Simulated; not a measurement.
All-electron atom: At35+ in [Kr] 4d10 4f4 (the NIST ground configuration). Method: scalar-relativistic Kohn-Sham, exchange-only B88, spin-polarised, spherical densities, finite nucleus; open shells are filled with parallel spins first (spin-orbit coupling, left out, can overturn this in heavy ions); Fermi nuclear charge, rms radius 5.5391 fm; computed with a radial shooting solver on a logarithmic mesh with Libxc functionals.

Unscreened Slater integrals over Kohn-Sham orbitals (hartree). They are taken over the spin-up orbitals. Empty in this configuration: 5s.

\begin{tabular}{lr}
integral & value \\ \hline
F0(4f,4f) & 2.5865 \\
F2(4f,4f) & 1.3751 \\
F4(4f,4f) & 0.89864 \\
F6(4f,4f) & 0.65792 \\
F0(4f,4d) & 2.4817 \\
F2(4f,4d) & 1.2416 \\
F4(4f,4d) & 0.80768 \\
G1(4f,4d) & 1.2975 \\
G3(4f,4d) & 0.88842 \\
G5(4f,4d) & 0.65079 \\
F0(4f,4p) & 2.4967 \\
F2(4f,4p) & 1.2665 \\
G2(4f,4p) & 1.0232 \\
G4(4f,4p) & 0.74641 \\
F0(4f,4s) & 2.5665 \\
G3(4f,4s) & 0.91935 \\
F0(4f,5s) & 1.6999 \\
G3(4f,5s) & 0.18319 \\
F0(4d,4d) & 2.4278 \\
F2(4d,4d) & 1.2397 \\
F4(4d,4d) & 0.84216 \\
F0(4d,4p) & 2.4387 \\
F2(4d,4p) & 1.2529 \\
G1(4d,4p) & 1.5668 \\
G3(4d,4p) & 0.99983 \\
F0(4d,4s) & 2.4976 \\
G2(4d,4s) & 1.2491 \\
F0(4d,5s) & 1.6822 \\
G2(4d,5s) & 0.19635 \\
F0(4p,4p) & 2.4557 \\
F2(4p,4p) & 1.2818 \\
F0(4p,4s) & 2.5144 \\
G1(4p,4s) & 1.6949 \\
F0(4p,5s) & 1.6865 \\
G1(4p,5s) & 0.17047 \\
F0(4s,4s) & 2.5800 \\
F0(4s,5s) & 1.7038 \\
G0(4s,5s) & 0.12400 \\
F0(5s,5s) & 1.4164 \\
\end{tabular}

Derived for the open shells (J is the average intra-shell exchange parameter used in DFT+U). 4f: F4/F2 = 0.654, F6/F2 = 0.478, J = (286 F2 + 195 F4 + 250 F6)/6435 = 0.1139 hartree.

Cost: the calculation behind this took 0.28 s (wall time) on one thread (processor not recorded).
